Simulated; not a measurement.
Values are calculated unless marked as measured or tabulated.
Question: Neutral tennessine, 117 electrons, occupied as [Rn] 5f14 6d10 7s2 7p5 (a chosen configuration; the ground configuration is not known). Level of theory: Dirac Kohn-Sham, LDA (Slater exchange, Perdew-Wang correlation), spin-unpolarised, spherical densities, finite nucleus; open shells are shared between the two j in proportion to 2j + 1; Fermi nuclear charge, rms radius 6.13 fm (estimated from 0.836 A^(1/3) + 0.57 fm) (a radial shooting solver on a logarithmic mesh with Libxc functionals). Some entries of the table are withheld. Estimate them.

orbital     occ.  eigenvalue (hartree)  <r^2> (bohr^2)
1s1/2          2             -7939.525       0.0001199
2s1/2          2             -1650.374        0.001685
2p1/2          2             -1617.443        0.001051
2p3/2          4             -1102.582        0.002198
3s1/2          2             -447.1937         0.01129
3p1/2          2                   (1)        0.009714
3p3/2          4                   (2)         0.01570
3d3/2          4                   (3)         0.01142
3d5/2          6                   (4)         0.01291
4s1/2          2             -130.9341         0.05075
4p1/2          2             -121.6816         0.04868
4p3/2          4             -85.38767         0.07244
4d3/2          4             -70.57726         0.06815
4d5/2          6             -65.02996         0.07471
4f5/2          6             -45.65304         0.06292
4f7/2          8             -43.99654         0.06576
5s1/2          2             -35.81756          0.1929
5p1/2          2             -31.50863          0.1975
5p3/2          4             -20.72642          0.2889
5d3/2          4             -14.34844          0.3191
5d5/2          6             -12.87761          0.3495
6s1/2          2              -7.47459          0.7572
6p1/2          2              -5.80003          0.8389
5f5/2          6              -5.23831          0.4439
5f7/2          8              -4.90149          0.4648
6p3/2          4              -3.27710           1.304
6d3/2          4              -1.25972           1.940
6d5/2          6              -1.02844           2.214
7s1/2          2              -0.88736           3.980
7p1/2    1.66667              -0.46823           5.511
7p3/2    3.33333              -0.18340           11.29

Answer: 
(1) 3p1/2 eigenvalue (hartree): -429.1898
(2) 3p3/2 eigenvalue (hartree): -303.7224
(3) 3d3/2 eigenvalue (hartree): -273.5802
(4) 3d5/2 eigenvalue (hartree): -253.4552

The run behind this took 0.17 s (wall time) on one thread (processor not recorded).
